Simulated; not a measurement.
B₂C₃. Total charge 0; singlet. Geometry r2SCAN-D4/def2-SVP.

Cartesian coordinates in Å:
```
B 0.310 1.471 0.453
B -0.088 0.734 -0.822
C -0.103 -1.473 0.448
C -0.263 -0.807 -0.656
C 0.144 0.074 0.577
```

The restricted singlet is unstable towards broken spin symmetry in Hartree–Fock (as tested in another run); at PBE-D4/def2-TZVP, r2SCAN-D4/def2-TZVP, B97M-V/def2-TZVP, r2SCANh-D4/def2-TZVP and others this wasn't settled. Another isomer (singlet) lies 0.75 eV lower at PBE0-D4/def2-TZVP; other spin states weren't run for this one.

(1) Estimate the orbital energies around the gap (eV) with PBE-D4/def2-TZVP, r2SCAN-D4/def2-TZVP, B97M-V/def2-TZVP, r2SCANh-D4/def2-TZVP, PBE0-D4/def2-TZVP.

## Answers

(1) 
```csv
orbital,PBE-D4/def2-TZVP,r2SCAN-D4/def2-TZVP,B97M-V/def2-TZVP,r2SCANh-D4/def2-TZVP,PBE0-D4/def2-TZVP
HOMO−9,-178.63,-182.07,-185.18,-184.83,-186.46
HOMO−8,-23.92,-25.09,-25.38,-25.99,-26.62
HOMO−7,-18.06,-18.96,-19.22,-19.75,-20.38
HOMO−6,-14.09,-14.76,-14.88,-15.40,-15.95
HOMO−5,-11.82,-12.27,-12.28,-12.80,-13.32
HOMO−4,-10.70,-11.04,-10.89,-11.53,-12.04
HOMO−3,-9.41,-9.74,-9.76,-10.22,-10.74
HOMO−2,-8.66,-9.01,-9.00,-9.47,-9.95
HOMO−1,-6.93,-7.17,-7.13,-7.52,-7.91
HOMO,-6.21,-6.32,-6.24,-6.69,-7.15
LUMO,-5.12,-5.14,-5.04,-4.88,-4.48
LUMO+1,-3.47,-3.27,-3.06,-2.89,-2.43
LUMO+2,-3.26,-3.08,-2.92,-2.71,-2.28
LUMO+3,-0.79,-0.42,-0.35,-0.07,0.19
LUMO+4,0.64,1.17,1.19,1.54,1.65
LUMO+5,1.01,1.75,1.20,2.02,1.76
```

Wall time of the runs with 5 atoms in the input: PBE0-D4/def2-TZVP single point, 1.8 s; PBE-D4/def2-TZVP single point, 1.9 s; r2SCAN-D4/def2-TZVP single point, 3 s; r2SCANh-D4/def2-TZVP single point, 3.4 s; B97M-V/def2-TZVP single point, 5.5 s. They ran on 2 threads of Arm Neoverse V1. Each time covers all that its run computed. The hosts were shared with other jobs. The program was a development build.
